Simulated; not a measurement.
# Nudged elastic band run: ClF2H7N2SiZr

Input file:

```yaml
crystal:
  periodic: [false, false, false]
  atoms:
    - { symbol: Zr, position_ang: [-0.129444, 0.100005, 0.297473] }
    - { symbol: "N", position_ang: [-0.093553, -0.231355, 2.3094] }
    - { symbol: H, position_ang: [-0.392607, -1.129268, 2.654738] }
    - { symbol: H, position_ang: [0.161208, 0.33507, 3.097051] }
    - { symbol: F, position_ang: [1.560376, 0.123696, -0.645585] }
    - { symbol: Cl, position_ang: [-1.961374, 1.417296, -0.615307] }
    - { symbol: F, position_ang: [-0.717365, -1.666042, -0.144387] }
    - { symbol: "N", position_ang: [0.893039, 2.288241, 0.962884] }
    - { symbol: H, position_ang: [1.837904, 2.092658, 0.659685] }
    - { symbol: Si, position_ang: [0.355861, 3.88709, 0.332739] }
    - { symbol: H, position_ang: [0.321862, 3.812917, -1.134576] }
    - { symbol: H, position_ang: [-0.94878, 4.192814, 0.937702] }
    - { symbol: H, position_ang: [1.347791, 4.901616, 0.757772] }
    - { symbol: H, position_ang: [0.924785, 2.306462, 1.971311] }
basis:
  gaussian: { orbitals: def2-SVP }
hamiltonian:
  xc: hf
neb:
  order_check: false
  images: 5
  f_tol: 0.03
  max_iterations: 60
  final_atoms:
    - { symbol: Zr, position_ang: [0.15340187, 0.5230793, 0.00040266] }
    - { symbol: "N", position_ang: [0.10281814, 0.02519647, 2.40971002] }
    - { symbol: H, position_ang: [-0.29902658, -0.88709701, 2.56680064] }
    - { symbol: H, position_ang: [1.02104248, 0.01711827, 2.82576674] }
    - { symbol: F, position_ang: [1.52813205, -0.81574495, 0.21082463] }
    - { symbol: Cl, position_ang: [-0.02867652, 0.42760857, -2.41331663] }
    - { symbol: F, position_ang: [-1.72965954, 0.36879667, 0.39732939] }
    - { symbol: "N", position_ang: [0.90643357, 2.38559941, 0.38531997] }
    - { symbol: H, position_ang: [1.91493334, 2.42320404, 0.45362413] }
    - { symbol: Si, position_ang: [0.1849226, 3.97372473, 0.41037975] }
    - { symbol: H, position_ang: [-1.27098091, 3.80504579, 0.19630987] }
    - { symbol: H, position_ang: [0.39590375, 4.64654072, 1.71846598] }
    - { symbol: H, position_ang: [0.74439178, 4.85439414, -0.64167246] }
    - { symbol: H, position_ang: [-0.46393303, 0.68373386, 2.92095532] }
  initial_path:
    images:
      - { positions_ang: [[-0.129444, 0.100005, 0.297473], [-0.093553, -0.231355, 2.3094], [-0.392607, -1.129268, 2.654738], [0.161208, 0.33507, 3.097051], [1.560376, 0.123696, -0.645585], [-1.961374, 1.417296, -0.615307], [-0.717365, -1.666042, -0.144387], [0.893039, 2.288241, 0.962884], [1.837904, 2.092658, 0.659685], [0.355861, 3.88709, 0.332739], [0.321862, 3.812917, -1.134576], [-0.94878, 4.192814, 0.937702], [1.347791, 4.901616, 0.757772], [0.924785, 2.306462, 1.971311]] }
      - { positions_ang: [[-0.07656047, 0.06936152, 0.19064487], [-0.06060533, -0.16282139, 2.38515111], [-0.55270347, -0.85807607, 2.78805382], [0.39866315, 0.30677221, 3.09086147], [1.6743226, 0.09634991, -0.6518744], [-1.70002949, 1.63129459, -0.6923666], [-0.77003881, -1.64771187, -0.33367415], [0.90641478, 2.25814852, 0.91058276], [1.81408127, 2.1329372, 0.92680869], [0.2899579, 3.84445129, 0.31589319], [0.020749, 3.72331978, -1.07575483], [-0.88532124, 4.20208912, 1.06539224], [1.29571044, 4.85674757, 0.52626308], [0.80506268, 1.97833762, 1.99491876]] }
      - { positions_ang: [[-0.02367695, 0.03871804, 0.08381673], [-0.02765767, -0.09428779, 2.46090223], [-0.71279993, -0.58688415, 2.92136964], [0.63611829, 0.27847443, 3.08467194], [1.78826919, 0.06900382, -0.6581638], [-1.43868497, 1.84529319, -0.7694262], [-0.82271262, -1.62938174, -0.5229613], [0.91979056, 2.22805604, 0.85828153], [1.79025855, 2.1732164, 1.19393238], [0.2240548, 3.80181258, 0.29904738], [-0.280364, 3.63372257, -1.01693367], [-0.82186248, 4.21136425, 1.19308247], [1.24362987, 4.81187914, 0.29475416], [0.68534035, 1.65021323, 2.01852651]] }
      - { positions_ang: [[0.02920658, 0.00807456, -0.0230114], [0.00529, -0.02575418, 2.53665334], [-0.8728964, -0.31569222, 3.05468546], [0.87357344, 0.25017664, 3.07848241], [1.90221579, 0.04165772, -0.6644532], [-1.17734046, 2.05929178, -0.8464858], [-0.87538643, -1.61105161, -0.71224845], [0.93316633, 2.19796356, 0.80598029], [1.76643582, 2.2134956, 1.46105607], [0.15815171, 3.75917387, 0.28220157], [-0.581477, 3.54412535, -0.9581125], [-0.75840372, 4.22063937, 1.32077271], [1.19154931, 4.76701071, 0.06324523], [0.56561803, 1.32208885, 2.04213427]] }
      - { positions_ang: [[0.07060501, 0.1797428, -0.01520672], [0.03779938, -0.00877063, 2.4943389], [-0.68160646, -0.50616048, 2.89205719], [0.92272979, 0.17249052, 2.99424385], [1.77752121, -0.24414317, -0.37269392], [-0.79445248, 1.51539738, -1.36876274], [-1.16014413, -0.95110218, -0.34238917], [0.92425541, 2.26050884, 0.66576018], [1.815935, 2.28339841, 1.12524542], [0.16707534, 3.83069082, 0.32492763], [-0.81131164, 3.63109883, -0.57330505], [-0.37363456, 4.36260649, 1.45333713], [1.0424968, 4.79613852, -0.17172733], [0.22243434, 1.10930385, 2.33507462]] }
      - { positions_ang: [[0.11200344, 0.35141105, -0.00740203], [0.07030876, 0.00821292, 2.45202446], [-0.49031652, -0.69662874, 2.72942891], [0.97188614, 0.09480439, 2.9100053], [1.65282663, -0.52994406, -0.08093465], [-0.4115645, 0.97150297, -1.89103969], [-1.44490183, -0.29115276, 0.02747011], [0.91534449, 2.32305413, 0.52554007], [1.86543417, 2.35330122, 0.78943478], [0.17599897, 3.90220778, 0.36765369], [-1.04114628, 3.71807231, -0.18849759], [0.01113459, 4.5045736, 1.58590155], [0.89344429, 4.82526633, -0.40669989], [-0.12074934, 0.89651885, 2.62801497]] }
      - { positions_ang: [[0.15340187, 0.5230793, 0.00040266], [0.10281814, 0.02519647, 2.40971002], [-0.29902658, -0.88709701, 2.56680064], [1.02104248, 0.01711827, 2.82576674], [1.52813205, -0.81574495, 0.21082463], [-0.02867652, 0.42760857, -2.41331663], [-1.72965954, 0.36879667, 0.39732939], [0.90643357, 2.38559941, 0.38531997], [1.91493334, 2.42320404, 0.45362413], [0.1849226, 3.97372473, 0.41037975], [-1.27098091, 3.80504579, 0.19630987], [0.39590375, 4.64654072, 1.71846598], [0.74439178, 4.85439414, -0.64167246], [-0.46393303, 0.68373386, 2.92095532]] }
```

Launched with:

```bash
$ dft run input.yaml --threads 4 --pin off --max-ram 5120MiB --backend cpu --events-out ev --progress --plain --runs-dir out
```

Output, in part (warnings, iteration lines):

```
NEB end point (image 0): max|allowed force component| = 1.735e-2 eV/Å (the criterion of neb.relax_end_points is 1.000e-2)
NEB end point (image 6): max|allowed force component| = 2.347e-2 eV/Å (the criterion of neb.relax_end_points is 1.000e-2)
NEB iter   1: max|band force component| = 1.103e1 eV/Å  barrier→ = 8.9736 eV  barrier← = 9.3041 eV  Δτ_max = 0.2000 Å  (286 SCF iters)
NEB iter   2: max|band force component| = 6.323e0 eV/Å  barrier→ = 4.8025 eV  barrier← = 5.1330 eV  Δτ_max = 0.2000 Å  (207 SCF iters)
NEB iter   3: max|band force component| = 3.543e0 eV/Å  barrier→ = 3.3677 eV  barrier← = 3.6982 eV  Δτ_max = 0.2000 Å  (191 SCF iters)
NEB iter   4: max|band force component| = 2.166e0 eV/Å  barrier→ = 2.7742 eV  barrier← = 3.1047 eV  Δτ_max = 0.2000 Å  (189 SCF iters)
NEB iter   5: max|band force component| = 1.883e0 eV/Å  barrier→ = 2.3092 eV  barrier← = 2.6397 eV  Δτ_max = 0.2000 Å  (190 SCF iters)
NEB iter   6: max|band force component| = 2.528e0 eV/Å  barrier→ = 1.4468 eV  barrier← = 1.7773 eV  Δτ_max = 0.1013 Å  (188 SCF iters)
NEB iter   7: max|band force component| = 1.774e0 eV/Å  barrier→ = 0.9883 eV  barrier← = 1.3188 eV  Δτ_max = 0.1002 Å  (194 SCF iters)
NEB iter   8: max|band force component| = 9.982e-1 eV/Å  barrier→ = 0.6699 eV  barrier← = 1.0003 eV  Δτ_max = 0.1947 Å  (193 SCF iters)
NEB iter   9: max|band force component| = 1.809e0 eV/Å  barrier→ = 0.5606 eV  barrier← = 0.8911 eV  Δτ_max = 0.1004 Å  (191 SCF iters)
NEB iter  10: max|band force component| = 6.057e-1 eV/Å  barrier→ = 0.4849 eV  barrier← = 0.8154 eV  Δτ_max = 0.1983 Å  (195 SCF iters)
NEB iter  11: max|band force component| = 1.578e0 eV/Å  barrier→ = 0.4138 eV  barrier← = 0.7443 eV  Δτ_max = 0.1002 Å  (194 SCF iters)
NEB iter  12: max|band force component| = 1.045e0 eV/Å  barrier→ = 0.3588 eV  barrier← = 0.6893 eV  Δτ_max = 0.1003 Å  (195 SCF iters)
NEB iter  13: max|band force component| = 1.266e0 eV/Å  barrier→ = 0.3702 eV  barrier← = 0.7007 eV  Δτ_max = 0.0501 Å  (192 SCF iters)
NEB iter  14: max|band force component| = 6.116e-1 eV/Å  barrier→ = 0.3384 eV  barrier← = 0.6689 eV  CI = image 3  Δτ_max = 0.0992 Å  (196 SCF iters)
NEB iter  15: max|band force component| = 5.312e-1 eV/Å  barrier→ = 0.3957 eV  barrier← = 0.7261 eV  CI = image 3  Δτ_max = 0.1948 Å  (197 SCF iters)
NEB iter  16: max|band force component| = 7.499e-1 eV/Å  barrier→ = 0.5121 eV  barrier← = 0.8426 eV  CI = image 3  Δτ_max = 0.1990 Å  (194 SCF iters)
NEB iter  17: max|band force component| = 9.456e-1 eV/Å  barrier→ = 0.6754 eV  barrier← = 1.0058 eV  CI = image 3  Δτ_max = 0.1990 Å  (188 SCF iters)
NEB iter  18: max|band force component| = 9.659e-1 eV/Å  barrier→ = 0.8154 eV  barrier← = 1.1458 eV  CI = image 3  Δτ_max = 0.1982 Å  (190 SCF iters)
NEB iter  19: max|band force component| = 1.168e0 eV/Å  barrier→ = 0.9315 eV  barrier← = 1.2619 eV  CI = image 3  Δτ_max = 0.2000 Å  (191 SCF iters)
NEB iter  20: max|band force component| = 1.095e0 eV/Å  barrier→ = 1.0964 eV  barrier← = 1.4269 eV  CI = image 3  Δτ_max = 0.2000 Å  (188 SCF iters)
NEB iter  21: max|band force component| = 8.965e-1 eV/Å  barrier→ = 1.4750 eV  barrier← = 1.8054 eV  CI = image 3  Δτ_max = 0.1005 Å  (191 SCF iters)
NEB iter  22: max|band force component| = 9.547e-1 eV/Å  barrier→ = 1.5011 eV  barrier← = 1.8315 eV  CI = image 3  Δτ_max = 0.1006 Å  (192 SCF iters)
NEB iter  23: max|band force component| = 6.430e-1 eV/Å  barrier→ = 1.4291 eV  barrier← = 1.7596 eV  CI = image 3  Δτ_max = 0.1661 Å  (196 SCF iters)
NEB iter  24: max|band force component| = 4.080e-1 eV/Å  barrier→ = 1.3556 eV  barrier← = 1.6861 eV  CI = image 3  Δτ_max = 0.2000 Å  (193 SCF iters)
NEB iter  25: max|band force component| = 2.863e-1 eV/Å  barrier→ = 1.3427 eV  barrier← = 1.6732 eV  CI = image 3  Δτ_max = 0.2000 Å  (195 SCF iters)
NEB iter  26: max|band force component| = 3.981e-1 eV/Å  barrier→ = 1.3358 eV  barrier← = 1.6663 eV  CI = image 3  Δτ_max = 0.1013 Å  (195 SCF iters)
NEB iter  27: max|band force component| = 3.216e-1 eV/Å  barrier→ = 1.3317 eV  barrier← = 1.6622 eV  CI = image 3  Δτ_max = 0.1012 Å  (195 SCF iters)
NEB iter  28: max|band force component| = 1.775e-1 eV/Å  barrier→ = 1.3277 eV  barrier← = 1.6582 eV  CI = image 3  Δτ_max = 0.1008 Å  (196 SCF iters)
NEB iter  29: max|band force component| = 1.800e-1 eV/Å  barrier→ = 1.3235 eV  barrier← = 1.6540 eV  CI = image 3  Δτ_max = 0.1007 Å  (195 SCF iters)
NEB iter  30: max|band force component| = 2.078e-1 eV/Å  barrier→ = 1.3199 eV  barrier← = 1.6504 eV  CI = image 3  Δτ_max = 0.0502 Å  (194 SCF iters)
NEB iter  31: max|band force component| = 1.885e-1 eV/Å  barrier→ = 1.3171 eV  barrier← = 1.6476 eV  CI = image 3  Δτ_max = 0.0502 Å  (197 SCF iters)
NEB iter  32: max|band force component| = 2.065e-1 eV/Å  barrier→ = 1.3141 eV  barrier← = 1.6446 eV  CI = image 3  Δτ_max = 0.0502 Å  (197 SCF iters)
NEB iter  33: max|band force component| = 1.886e-1 eV/Å  barrier→ = 1.3109 eV  barrier← = 1.6414 eV  CI = image 3  Δτ_max = 0.1006 Å  (197 SCF iters)
NEB iter  34: max|band force component| = 1.916e-1 eV/Å  barrier→ = 1.3036 eV  barrier← = 1.6341 eV  CI = image 3  Δτ_max = 0.2000 Å  (191 SCF iters)
NEB iter  35: max|band force component| = 2.458e-1 eV/Å  barrier→ = 1.2944 eV  barrier← = 1.6249 eV  CI = image 3  Δτ_max = 0.2000 Å  (195 SCF iters)
NEB iter  36: max|band force component| = 2.563e-1 eV/Å  barrier→ = 1.2837 eV  barrier← = 1.6142 eV  CI = image 3  Δτ_max = 0.1003 Å  (191 SCF iters)
NEB iter  37: max|band force component| = 2.624e-1 eV/Å  barrier→ = 1.2746 eV  barrier← = 1.6051 eV  CI = image 3  Δτ_max = 0.1004 Å  (194 SCF iters)
NEB iter  38: max|band force component| = 2.701e-1 eV/Å  barrier→ = 1.2659 eV  barrier← = 1.5964 eV  CI = image 3  Δτ_max = 0.1006 Å  (194 SCF iters)
NEB iter  39: max|band force component| = 3.210e-1 eV/Å  barrier→ = 1.2581 eV  barrier← = 1.5886 eV  CI = image 3  Δτ_max = 0.0502 Å  (193 SCF iters)
NEB iter  40: max|band force component| = 2.863e-1 eV/Å  barrier→ = 1.2547 eV  barrier← = 1.5852 eV  CI = image 3  Δτ_max = 0.0503 Å  (198 SCF iters)
NEB iter  41: max|band force component| = 2.089e-1 eV/Å  barrier→ = 1.2517 eV  barrier← = 1.5822 eV  CI = image 3  Δτ_max = 0.0503 Å  (197 SCF iters)
NEB iter  42: max|band force component| = 1.577e-1 eV/Å  barrier→ = 1.2490 eV  barrier← = 1.5795 eV  CI = image 3  Δτ_max = 0.0501 Å  (196 SCF iters)
NEB iter  43: max|band force component| = 1.451e-1 eV/Å  barrier→ = 1.2467 eV  barrier← = 1.5772 eV  CI = image 3  Δτ_max = 0.0502 Å  (196 SCF iters)
NEB iter  44: max|band force component| = 1.455e-1 eV/Å  barrier→ = 1.2450 eV  barrier← = 1.5754 eV  CI = image 3  Δτ_max = 0.0501 Å  (197 SCF iters)
NEB iter  45: max|band force component| = 1.343e-1 eV/Å  barrier→ = 1.2437 eV  barrier← = 1.5742 eV  CI = image 3  Δτ_max = 0.0502 Å  (196 SCF iters)
NEB iter  46: max|band force component| = 1.306e-1 eV/Å  barrier→ = 1.2430 eV  barrier← = 1.5734 eV  CI = image 3  Δτ_max = 0.1007 Å  (197 SCF iters)
NEB iter  47: max|band force component| = 1.210e-1 eV/Å  barrier→ = 1.2428 eV  barrier← = 1.5733 eV  CI = image 3  Δτ_max = 0.1007 Å  (195 SCF iters)
NEB iter  48: max|band force component| = 1.242e-1 eV/Å  barrier→ = 1.2428 eV  barrier← = 1.5732 eV  CI = image 3  Δτ_max = 0.0503 Å  (194 SCF iters)
NEB iter  49: max|band force component| = 1.551e-1 eV/Å  barrier→ = 1.2427 eV  barrier← = 1.5732 eV  CI = image 3  Δτ_max = 0.0251 Å  (197 SCF iters)
NEB iter  50: max|band force component| = 1.160e-1 eV/Å  barrier→ = 1.2427 eV  barrier← = 1.5732 eV  CI = image 3  Δτ_max = 0.0251 Å  (200 SCF iters)
NEB iter  51: max|band force component| = 1.245e-1 eV/Å  barrier→ = 1.2426 eV  barrier← = 1.5731 eV  CI = image 3  Δτ_max = 0.0503 Å  (200 SCF iters)
NEB iter  52: max|band force component| = 1.250e-1 eV/Å  barrier→ = 1.2426 eV  barrier← = 1.5731 eV  CI = image 3  Δτ_max = 0.1008 Å  (198 SCF iters)
NEB iter  53: max|band force component| = 1.133e-1 eV/Å  barrier→ = 1.2426 eV  barrier← = 1.5731 eV  CI = image 3  Δτ_max = 0.1004 Å  (195 SCF iters)
NEB iter  54: max|band force component| = 1.149e-1 eV/Å  barrier→ = 1.2426 eV  barrier← = 1.5731 eV  CI = image 3  Δτ_max = 0.0500 Å  (195 SCF iters)
NEB iter  55: max|band force component| = 1.097e-1 eV/Å  barrier→ = 1.2426 eV  barrier← = 1.5731 eV  CI = image 3  Δτ_max = 0.0501 Å  (197 SCF iters)
NEB iter  56: max|band force component| = 1.120e-1 eV/Å  barrier→ = 1.2426 eV  barrier← = 1.5731 eV  CI = image 3  Δτ_max = 0.0250 Å  (198 SCF iters)
NEB iter  57: max|band force component| = 8.415e-2 eV/Å  barrier→ = 1.2426 eV  barrier← = 1.5731 eV  CI = image 3  Δτ_max = 0.0250 Å  (200 SCF iters)
NEB iter  58: max|band force component| = 6.670e-2 eV/Å  barrier→ = 1.2426 eV  barrier← = 1.5731 eV  CI = image 3  Δτ_max = 0.0250 Å  (201 SCF iters)
NEB iter  59: max|band force component| = 6.546e-2 eV/Å  barrier→ = 1.2426 eV  barrier← = 1.5730 eV  CI = image 3  Δτ_max = 0.0500 Å  (201 SCF iters)
NEB iter  60: max|band force component| = 9.571e-2 eV/Å  barrier→ = 1.2426 eV  barrier← = 1.5730 eV  CI = image 3  Δτ_max = 0.0250 Å  (200 SCF iters)
Error: NEB band did not converge after 60 iterations: max|band force component| = 9.57e-2 eV/Å (threshold 3.0e-2); raise `neb.max_iterations` in a new run, which can start from the last band evaluated (`neb.initial_path`, with `crystal.atoms` and `neb.final_atoms` set to its first and last images), …
```

It did not converge within its limit. The band didn't meet its force threshold, so its energies are provisional: the largest band force was still 0.10 eV/Å, and over the last iterations the top stayed at 1.24 eV. Neighbouring images lie up to 5.2 Å apart, so the band is torn or far too coarse. Inner images lie below an end point, which means an intermediate or an end that isn't the lowest structure nearby. The orbitals stay closed-shell, which can raise the energy where a bond breaks towards radicals; this wasn't checked here.

Final band (atoms are numbered from 1 in the order of the input):

| image | path coordinate (Å) | energy (eV) | N8–H14 (Å) | N2–H14 (Å) |
| --- | --- | --- | --- | --- |
| 0 | 0.00 | 0.00 | 1.01 | 2.76 |
| 1 | 3.14 | 0.00 | 1.01 | 3.00 |
| 2 | 6.28 | 0.02 | 1.01 | 3.05 |
| 3 | 9.42 | 1.24 | 1.30 | 1.30 |
| 4 | 14.66 | -0.39 | 3.27 | 1.01 |
| 5 | 19.90 | -0.33 | 3.53 | 1.01 |
| 6 | 25.13 | -0.33 | 3.35 | 1.01 |

Time of the run: 12 min on 4 threads of Arm Neoverse V1, on a shared host, peak memory 0.51 GiB.
